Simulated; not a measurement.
`N#[C][SnH2][F]` + `OC(F)(F)F` → `[F][SnH2][O]C(F)(F)F` + `C#N`  (ligand exchange at the Sn–C bond)

Computed with an electronic-structure code on PBE0-D4/def2-TZVP structures; ΔE is electronic, products minus reactants. CBS: MP2 limit from def2 TZ/QZ plus the TZ coupled-cluster correction, frozen cores. This one scheme is used for every species. DFT in def2-TZVPP. def2 core potentials past Kr. For Sn outer-core shells are correlated without core-valence functions, which leaves a few kJ/mol of doubt a bond. One conformer a species, not always the lowest.

```
        level  ΔE (kcal/mol)
    r2SCAN-D4           -5.9
HF/def2-TZVPP           -3.7
```

Question: What does CCSD(T)/CBS give? (Estimate.)

Answer: The calculation gave: -5.7 kcal/mol. The listed levels differ from it by -0.2, 2.0 kcal/mol.

Largest T1 diagnostic among the species: 0.014.

From PBE to PBE0 (25 % exact exchange), in def2-TZVPP and without D4, ΔE moves by +1.0 kcal/mol. The D4 term adds −1.1 kcal/mol with B3LYP and −0.6 kcal/mol with PBE0; it sums over pairs of atoms, weighted by their polarisabilities, and B3LYP, whose exchange is more repulsive, gets the larger term.

B3LYP here is the variant with VWN-RPA as its local correlation; programs differ in this.

CCSD(T)/CBS has its own doubt, a few kJ/mol and more with outer-core shells, so smaller differences from it don't rank the levels.

Wall-clock times of runs on species here (3 to 9 atoms): PBE0-D4/def2-TZVPP single point (4 runs), 0.3 to 6.5 s each; PBE0-D4/def2-TZVP vibrational analysis (3 runs), 3.6 to 60 s each. They ran on 2 threads of AMD EPYC 7R13 (where recorded). Some hosts were shared, and the program was a development build.
